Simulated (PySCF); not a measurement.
# Es⁷³⁺: ionisation energy

Es⁷³⁺ [Ar] 3d8 (3F) → Es⁷⁴⁺ [Ar] 3d7 (4F), as a difference of total energies. All numbers are calculated (PySCF 2.14, scalar relativity by spin-free X2C-1e, in an even-tempered Gaussian basis (17 s from 25 bohr⁻², ratio 2.5; 13 p from 32 bohr⁻², ratio 2.5; 7 d from 32 bohr⁻², ratio 2.5; 4 f from 120 bohr⁻², ratio 2.7; 3 g from 190 bohr⁻², ratio 2.7)). Correlated levels: outer shells: [Ne] frozen; virtual orbitals above 40 to 60 times the deepest correlated orbital energy dropped. The calculations carry no spin-orbit coupling.

```
                method  ionisation energy (eV)
                   UHF                  9441.5
                   LDA                  9439.5
                   PBE                  9440.1
                  PBE0                  9441.0
                r2SCAN                  9443.4
                 B3LYP                  9441.2
                  BP86                  9441.1
    MP2 (outer shells)                  9443.0
SCS-MP2 (outer shells)                  9442.9
```

Spin-orbit coupling is strong in these open shells (close to jj coupling). The scalar numbers leave it out and a first-order estimate fails, so it can dominate the gap to the real levels.

Breit and QED terms and the two-electron picture change are absent.

For comparison: 9330 ± 90 eV (theoretical estimate listed by NIST; NIST Atomic Spectra Database, ionization energies).
